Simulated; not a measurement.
All-electron atom: Th IV in [Hg] 5f1 6p4 7p2 (not the ground configuration). Method: scalar-relativistic Kohn-Sham, exchange-only PBE, spin-polarised, spherical densities, finite nucleus; open shells are filled with parallel spins first (spin-orbit coupling, left out, can overturn this in heavy ions); Fermi nuclear charge, rms radius 5.7848 fm; computed with a radial shooting solver on a logarithmic mesh with Libxc functionals.

Radial electron density D(r) = 4 pi r^2 rho(r):

r (bohr),D(r) (e/bohr),spin D(r)
0.001975,46.02,-0.000153
0.00272,65.07,-0.0000830
0.003716,86.82,0.000238
0.005117,109.0,0.00126
0.006991,124.8,0.00384
0.009627,128.8,0.00994
0.01315,120.8,0.0218
0.01811,113.7,0.0413
0.02474,127.6,0.0611
0.03407,161.7,0.0609
0.04655,174.7,0.0227
0.06411,148.2,-0.00663
0.08758,143.4,0.0684
0.1206,168.2,0.150
0.1648,132.1,0.105
0.2269,101.9,0.288
0.31,119.4,0.302
0.4269,75.57,0.0180
0.5879,39.76,0.602
0.8032,31.62,0.597
1.106,16.42,1.19
1.511,8.440,2.45
2.081,3.441,1.45
2.843,1.086,0.749
3.915,0.8170,0.800
5.348,0.2551,0.255
7.365,0.01637,0.0164
10.06,0.0001535,0.000153

D(r) has 4 maxima, at r = 0.00896, 0.0437, 0.122, 0.303 bohr, and minima at 0.0178, 0.0771, 0.216 bohr, inside which lie 1.84, 10.85, 30.11 electrons.

Run time: the run behind this took 0.34 s on one thread (processor not recorded).
